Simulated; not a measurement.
An input meant for Si3C6F6, a cluster (charge 0, singlet; scaled by 0.92).

```yaml
crystal:
  periodic: [false, false, false]
  atoms:
    - {symbol: F, position_ang: [-2.333662, -0.965484, 2.470688]}
    - {symbol: Si, position_ang: [-1.554711, -1.394474, 1.295131]}
    - {symbol: F, position_ang: [-1.875408, -2.809632, 1.035886]}
    - {symbol: C, position_ang: [0.085513, -1.159166, 1.516602]}
    - {symbol: C, position_ang: [1.131314, -0.760859, 1.339320]}
    - {symbol: Si, position_ang: [2.374048, 0.101518, 0.627566]}
    - {symbol: F, position_ang: [2.984743, 1.059445, 1.566808]}
    - {symbol: F, position_ang: [3.442491, -0.784711, 0.131800]}
    - {symbol: C, position_ang: [1.579426, 0.876747, -0.622358]}
    - {symbol: C, position_ang: [0.729510, 1.193230, -1.301504]}
    - {symbol: h, position_ang: [-0.819287, 1.292983, -1.922759]}
    - {symbol: F, position_ang: [-1.337670, 2.672296, -1.883523]}
    - {symbol: F, position_ang: [-0.880362, 0.829755, -3.320766]}
    - {symbol: C, position_ang: [-1.665118, 0.281667, -0.894906]}
    - {symbol: C, position_ang: [-1.860817, -0.433305, -0.037994]}
basis:
  gaussian: {orbitals: pcseg-2, nuclear_model: gaussian}
hamiltonian: {xc: {name: r2SCAN50}, dispersion: d3bjatm}
scf: {omitted_lower_state_checks: [starts]}
output: {forces: true}
```

```sh
$ dft run in.yaml --threads 4 --pin off --events-out ev --progress --plain --max-ram 6963MiB
```

Shortened log:

```
Error: YAML parse error: error: line 14 column 16: `h` is not an element symbol (H … Og, case-exact)
12 |     - {symbol: C, position_ang: [1.579426, 0.876747, -0.622358]}
13 |     - {symbol: C, position_ang: [0.729510, 1.193230, -1.301504]}
14 |     - {symbol: h, position_ang: [-0.819287, 1.292983, -1.922759]}
15 |     - {symbol: F, position_ang: [-1.337670, 2.672296, -1.883523]}
16 |     - {symbol: F, position_ang: [-0.880362, 0.829755, -3.320766]}
```

(1) What is wrong with this run?

Results:

(1) An element symbol is wrong. The input was rejected before any iteration.

Timing: the run behind this (15 atoms in its input) lasted 0.05 s of wall time on 4 threads of Arm Neoverse V1. The host was shared, so the time is rough. The program was a development build.
